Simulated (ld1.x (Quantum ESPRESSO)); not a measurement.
**Building the PAW potential for Ac (PBE, fully relativistic).**

actinium (Ac), PAW, made with ld1.x (Quantum ESPRESSO) 7.5 (PBE, fully relativistic). Core [Xe] 4f14, reference 5d10 5f0 6s2 6p6 6d1 7s1 7p1. Waves: 6s (bound): rcut 2.00, rcutus 2.25 bohr; 7s (bound): rcut 2.00, rcutus 2.25 bohr; 6p (bound): rcut 2.55, rcutus 3.15 bohr; 7p (bound): rcut 2.55, rcutus 3.15 bohr; 5d (bound): rcut 1.30, rcutus 1.55 bohr; 6d (bound): rcut 1.30, rcutus 1.55 bohr; 5f (bound, empty): rcut 1.90, rcutus 2.35 bohr; 5f channel at 0.26 Ry: rcut 1.90, rcutus 2.35 bohr. Local part: all-electron potential smoothed inside 1.55 bohr (lloc = -1). Core correction: Bessel-smoothed model core, default radius (core density twice the valence density). Augmentation charge: BESSEL, radius 1.00 bohr.

Open shells are filled in proportion to 2j + 1 (rel_dist='average').

All-electron outer shells of the reference configuration (PBE, scalar-relativistic, ld1.x):

| shell | level (eV) | outermost node (bohr) | outermost maximum (bohr) |
| --- | --- | --- | --- |
| 5s | -264.11 | 0.39 | 0.68 |
| 5p | -176.46 | 0.43 | 0.75 |
| 5d | -81.45 | 0.45 | 0.86 |
| 6s | -41.90 | 0.84 | 1.45 |
| 6p | -21.40 | 0.95 | 1.75 |
| 7s | -4.69 | 1.90 | 3.71 |
| 6d | -3.19 | 1.17 | 2.58 |
| 7p | -1.77 | 2.38 | 5.14 |
| 5f | -1.17 | 0.47 | 1.27 |

Results:

```json
{"Configuration tests": "1 of 7 tests not solved or not reliable; not counted: 5d10 5f1 6s2 6p6 6d0 7s2 7p0 (pseudo-atom not self-consistent, printed error -1.6 eV)"}
```

The ghost test of this file was not conclusive.

Generation and tests took about 8.2 s on one core of a shared server CPU.
